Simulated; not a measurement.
Reaction (homolysis of the Ga–Se bond): `C[O][GaH][SeH]` → `C[O][GaH]`• + `[SeH]`•

Program: an electronic-structure code. Geometries: PBE0-D4/def2-TZVP. ΔE: electronic, gas phase. CCSD(T)/CBS is the MP2 limit (def2-TZVPP, def2-QZVPP) plus CCSD(T) − MP2 in def2-TZVPP, frozen cores. DFT in def2-TZVPP. B3LYP here is the variant with VWN-RPA as its local correlation; programs differ in this. Open shells (•) are unrestricted, without spin–orbit coupling. For Ga, Se outer-core shells are correlated without core-valence functions, which leaves a few kJ/mol of doubt a bond. Scalar relativity is left out up to krypton. One conformer a species, not always the lowest.

`C[O][GaH][SeH]`:

Cartesian coordinates in Å:
```
C -1.266 0.711 0.644
O -0.013 0.081 0.566
Ga 0.700 -0.473 -0.969
Se 2.771 -1.465 -0.708
H -1.938 0.127 1.283
H -1.155 1.706 1.089
H -1.753 0.832 -0.333
H -0.056 -0.274 -2.316
H 2.709 -1.245 0.743
```

`C[O][GaH]`•:

Z-matrix (Å, degrees):
```
C
O 1 1.401
H 1 1.096 2 109.9
H 1 1.097 2 113.2 3 120.7
H 1 1.096 2 109.9 3 -118.6
Ga 2 1.791 1 128.8 3 -120.8
H 6 1.601 2 112.5 1 -179.9
```

`[SeH]`•:

```xyz
2

Se   -0.501   -0.522    0.131
H     0.501    0.522   -0.131
```

```csv
level,ΔE (kcal/mol),difference from CCSD(T)/CBS
r2SCAN-D4,79.6,-6.1
r2SCANh-D4,79.4,-6.3
BHLYP-D4,77.5,-8.2
ωB97X-V,82.1,-3.6
ωB97M-V,79.5,-6.2
PBE0,78.9,-6.8
B3LYP,74.1,-11.6
MP2/def2-SVP,80.5,-5.2
CCSD/def2-TZVPP,79.7,-6.0
CCSD(T)/def2-TZVPP,81.8,-3.9
CCSD(T)/CBS,85.7,0
```

Largest T1 diagnostic among the species: 0.018.

From PBE to PBE0 (25 % exact exchange), in def2-TZVPP and without D4, ΔE moves by +0.8 kcal/mol. The D4 term adds +2.9 kcal/mol with B3LYP and +1.6 kcal/mol with PBE0; it sums over pairs of atoms, weighted by their polarisabilities, and B3LYP, whose exchange is more repulsive, gets the larger term. In def2-TZVPP, CCSD(T) changes the Hartree–Fock value by +24.3 kcal/mol (the triples alone add +2.1 kcal/mol) and MP2 changes it by +27.9 kcal/mol; breaking electron pairs costs correlation energy, which Hartree–Fock lacks.

CCSD(T)/CBS has its own doubt, a few kJ/mol and more with outer-core shells, so smaller differences from it don't rank the levels.

Wall times of runs on species here (2 to 9 atoms): BHLYP-D4/def2-TZVPP single point (3 runs), 0.65 to 6 s each; r2SCAN-D4/def2-TZVPP single point (3 runs), 1.4 to 7 s each; wB97X-V/def2-TZVPP single point (3 runs), 1.4 to 12 s each; B97M-V/def2-TZVPP single point (3 runs), 2.1 to 13 s each; PBE0-D4/def2-TZVP vibrational analysis (3 runs), 4.7 s to 2.5 min each; CCSD(T)/def2-TZVPP single point (3 runs), 1.4 s to 3.9 min each. They ran on 2 to 4 threads of Arm Neoverse V1 (where recorded). Some hosts were shared, and the program was a development build.
